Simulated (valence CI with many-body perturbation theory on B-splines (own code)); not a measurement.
Valence orbitals of Bk LXXVI

Calculated by relativistic CI+MBPT: four valence electrons over a frozen Dirac-Fock core [Ar], radial functions for each j: 9 s, 9 p, 10 d, 8 f, 5 g, 3 h, 1 i, with the one-electron correlation potential Σ1, the two-electron term Σ2, the three-electron term Σ3, Breit, model QED; selected CI, second order for the rest (own B-spline code, finite nucleus).

No measured spectrum was set against this ion. As an estimate, large intervals hold to a few tenths of a per cent, small ones and those within an open d or f shell to about a per cent. The list stops below the first excitations out of the core. Only levels of the ground parity were solved; by the run's estimate the other parity begins above the list, which can be wrong where configurations are misplaced.

These are the spectroscopic orbitals of the CI (the correlating ones are not listed), shaped by the core and the other valence electrons. h is the expectation value of the core's Dirac-Fock operator, without the valence repulsion; Σ1 is computed up to l = 3 at one energy for each symmetry, that of its lowest orbital but kept below the first core excitation, so for empty shells it is not the orbital's own correlation shift; Breit and QED include the response of the core.

```
Orbital  h (hartree)  Σ1 (cm⁻¹)  Breit (cm⁻¹)  QED (cm⁻¹)  ⟨r⟩ (bohr)
  4s1/2      -240.19      -9737         49693       39486      0.2519
  5s1/2      -147.36      -3696         23561       19323      0.4109
  6s1/2      -99.531      -1848         12762       10770      0.6099
  4p1/2      -235.22     -12060         79081        6224      0.2452
  5p1/2       -144.9      -4391         38305        3093      0.4059
  6p1/2      -98.143      -2179         20717        1738      0.6068
  4p3/2      -216.24     -10150         38153        7677      0.2686
  5p3/2       -135.6      -3979         19094        3899      0.4351
  6p3/2      -92.907      -2026         12380        2223      0.6419
  3d3/2      -385.35     -23699         90007       -4623      0.1177
  4d3/2      -209.96     -12286         35035       -1143      0.2499
  5d3/2      -132.55      -4805         17247        -472      0.4203
  3d5/2       -375.2     -18671         48873         417      0.1226
  4d5/2      -205.95     -10947         19099         690      0.2559
  5d5/2      -130.52      -4175          9374         431      0.4276
  4f5/2      -200.57     -30360          6913       -1366      0.2241
  5f5/2      -128.02     -11577          3036        -642      0.3984
  4f7/2         -199     -20888          1671        -430      0.2270
  5f7/2      -127.19      -8066           943        -166      0.4018
  5g7/2      -125.74                      678        -227      0.3560
  5g9/2      -125.31                     30.5        17.5      0.3579
```

Among the shells of the start configuration 3d4, Σ1 is largest in size for 3d3/2, where it is 0.028 % of h.

Lowest root of each symmetry, sizes in configuration state functions:

```csv
J,Parity,Roots,Reference,Variational,Second order,Change by selected CI (cm⁻¹),Change by second order (cm⁻¹)
0,even,1,19,2053,9342,-16555,-3
1,even,1,43,9498,12705,-13807,-7
2,even,2,61,20241,12688,-16218,-6
3,even,1,57,14883,22772,-16307,-13
4,even,1,48,14616,23003,-15030,-12
```

Run time: the calculation behind this took 39 s of wall time on one thread of Arm Neoverse V2. The host was shared with other jobs.
